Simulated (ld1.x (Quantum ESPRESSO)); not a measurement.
## Ni (Z = 28): excitation energies, all-electron against TM

ld1.x (Quantum ESPRESSO) 7.5 input, shortened:

```
&input
   title='Ni', zed=28., rel=1, dft='PBESOL', iswitch=3,
   config='[Ar] 3d8 4s1 4p1'
 /
 &inputp
   pseudotype=2, tm=.true., lloc=-1, rcloc=0.65,
   nlcc=.true., new_core_ps=.true.
 /
3
4S  1  0   1.00   0.00  1.55  1.55  0.0
3P  2  1   6.00   0.00  0.75  0.75  0.0
3D  3  2   8.00   0.00  1.00  1.00  0.0
 &test
   configts(1)='3p6 3d8 4s1 4p1'
 /
```

Occupied shells without a wave of their own: 4p. They enter only through the test configuration that unscreens the potential, and ld1.x also counts them in the model core charge.

Energies are relative to the spin-unpolarised reference configuration 3p6 3d8 4s1 4p1; without spin polarisation the order of configurations can differ from experiment.

ld1.x takes every shell without a wave as core, so the model core holds the 4p electrons as well and exchange and correlation see them twice. This cancels in the reference configuration, but the file is broken for other ones, and its errors say nothing about a proper core correction.

```json
{"valence configuration": "3p6 3d8 4s2 4p0", "charge": "0", "ΔE all-electron (eV)": "-4.630", "error AE − PS (meV)": "-35"}
{"valence configuration": "3p6 3d8 4s1 4p0", "charge": "+1", "ΔE all-electron (eV)": "4.706", "error AE − PS (meV)": "-167"}
{"valence configuration": "3p6 3d8 4s0 4p0", "charge": "+2", "ΔE all-electron (eV)": "21.967", "error AE − PS (meV)": "-519"}
{"valence configuration": "3p6 3d8 4s1.5 4p0", "charge": "+0.5", "ΔE all-electron (eV)": "-0.903", "error AE − PS (meV)": "-78"}
{"valence configuration": "3p6 3d7 4s2 4p0", "charge": "+1", "ΔE all-electron (eV)": "11.520", "error AE − PS (meV)": "-118"}
{"valence configuration": "3p6 3d7 4s0 4p0", "charge": "+3", "ΔE all-electron (eV)": "59.404", "error AE − PS (meV)": "-666"}
{"valence configuration": "3p5 3d8 4s2 4p0", "charge": "+1", "ΔE all-electron (eV)": "74.765", "error AE − PS (meV)": "-131"}
```

Levels in the configuration 3p5 3d8 4s2 4p0:

| level | all-electron (eV) | pseudo (eV) |
| --- | --- | --- |
| 3p | -88.208 | -88.144 |
| 3d | -24.824 | -24.827 |
| 4s | -15.125 | -15.153 |

Note: ghost state, extra bound levels that the all-electron valence spectrum of the same l lacks: s at -337.3 eV. A true bound ghost makes a file unfit for plane-wave use.

The run behind this took 1.2 s of wall time on one thread (processor not recorded).
